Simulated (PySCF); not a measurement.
The aim was a calculation of C$_{2}$H$_{2}$N, doublet (typed; the unrestricted solution is spin-contaminated), geometry from GFN2-xTB with HF/3-21G run with PySCF.

Input for PySCF:
```python
from pyscf import gto, scf

mol = gto.M(
    atom='''
C     0.00333613   -0.16861170   -1.16204150
C    -0.00051194    0.02587429    0.17832093
N    -0.00381510    0.19281948    1.32887713
H     0.93232340   -0.24906440   -1.69689616
H    -0.27443355   -0.19130242   -1.32430515
''',
    basis='3-21g',
    spin=1,
    verbose=4,
)

mf = scf.UHF(mol)
mf.kernel()
```

Output, abridged:

```
PySCF version 2.14.0

[INPUT] verbose = 4
[INPUT] num. atoms = 5
[INPUT] num. electrons = 21
[INPUT] charge = 0
[INPUT] spin (= nelec alpha-beta = 2S) = 1
[INPUT] symmetry False subgroup None
[INPUT] Mole.unit = angstrom
[INPUT] Symbol           X                Y                Z      unit          X                Y                Z       unit  Magmom
[INPUT]  1 C      0.003336130000  -0.168611700000  -1.162041500000 AA    0.006304372016  -0.318629934397  -2.195940180379 Bohr   0.0
[INPUT]  2 C     -0.000511940000   0.025874290000   0.178320930000 AA   -0.000967426392   0.048895321768   0.336977719978 Bohr   0.0
[INPUT]  3 N     -0.003815100000   0.192819480000   1.328877130000 AA   -0.007209494138   0.364376008681   2.511213828898 Bohr   0.0
[INPUT]  4 H      0.932323400000  -0.249064400000  -1.696896160000 AA    1.761835885523  -0.470663503379  -3.206669004226 Bohr   0.0
[INPUT]  5 H     -0.274433550000  -0.191302420000  -1.324305150000 AA   -0.518604248892  -0.361509180767  -2.502574038851 Bohr   0.0

nuclear repulsion = 61.3242573993859
number of shells = 19
number of NR pGTOs = 51
number of NR cGTOs = 31
basis = 3-21g
ecp = {}

******** <class 'pyscf.scf.uhf.UHF'> ********
method = UHF
initial guess = minao
damping factor = 0
level_shift factor = 0
DIIS = <class 'pyscf.scf.diis.CDIIS'>
diis_start_cycle = 1
diis_space = 8
diis_damp = 0
SCF conv_tol = 1e-09
SCF conv_tol_grad = None
SCF max_cycles = 50
direct_scf = True
direct_scf_tol = 1e-13
number electrons alpha = 11  beta = 10
Set gradient conv threshold to 3.16228e-05
init E= -129.373599525886

cycle= 1 E= -127.453810444681  delta_E= 1.92  |g|= 0.332  |ddm|= 2.15
cycle= 2 E= -127.520534199709  delta_E= -0.0667  |g|= 0.178  |ddm|= 0.772
cycle= 3 E= -127.53630045378  delta_E= -0.0158  |g|= 0.0637  |ddm|= 0.239
cycle= 4 E= -127.540923861312  delta_E= -0.00462  |g|= 0.0363  |ddm|= 0.117
cycle= 5 E= -127.542662516621  delta_E= -0.00174  |g|= 0.0183  |ddm|= 0.0641
cycle= 6 E= -127.543704277886  delta_E= -0.00104  |g|= 0.0111  |ddm|= 0.0618
cycle= 7 E= -127.544239740002  delta_E= -0.000535  |g|= 0.00845  |ddm|= 0.0409
cycle= 8 E= -127.544776552329  delta_E= -0.000537  |g|= 0.00545  |ddm|= 0.0535
cycle= 9 E= -127.545062387514  delta_E= -0.000286  |g|= 0.00203  |ddm|= 0.058
cycle= 10 E= -127.545082037974  delta_E= -1.97e-05  |g|= 0.000902  |ddm|= 0.0122
cycle= 11 E= -127.545085599574  delta_E= -3.56e-06  |g|= 0.000419  |ddm|= 0.00504
cycle= 12 E= -127.545086263961  delta_E= -6.64e-07  |g|= 0.000194  |ddm|= 0.00155
cycle= 13 E= -127.545086406039  delta_E= -1.42e-07  |g|= 8.5e-05  |ddm|= 0.000847
cycle= 14 E= -127.545086421348  delta_E= -1.53e-08  |g|= 3.86e-05  |ddm|= 0.000231
cycle= 15 E= -127.545086425297  delta_E= -3.95e-09  |g|= 1.29e-05  |ddm|= 0.000153
cycle= 16 E= -127.545086425619  delta_E= -3.22e-10  |g|= 3.12e-06  |ddm|= 5.1e-05
Extra cycle  E= -127.545086425631  delta_E= -1.21e-11  |g|= 1.8e-06  |ddm|= 5.49e-06
converged SCF energy = -127.545086425631  <S^2> = 0.95388361  2S+1 = 2.1944326
```

Task: What went wrong, and how is it mended?

Result: Atom 5 was placed far too close to atom 1. The run ends without an error, but with the wrong result: -127.54509 Eh against -130.57509 Eh for the correct input (3.03 Eh). Signs: nuclear repulsion 61.32 Eh in place of 53.53 Eh; <S^2> 0.95 in place of 0.96. Mend: move it back to a bonding distance.
```diff
-H    -0.27443355   -0.19130242   -1.32430515
+H    -0.92256280   -0.24424744   -1.70292033
 ''',
```
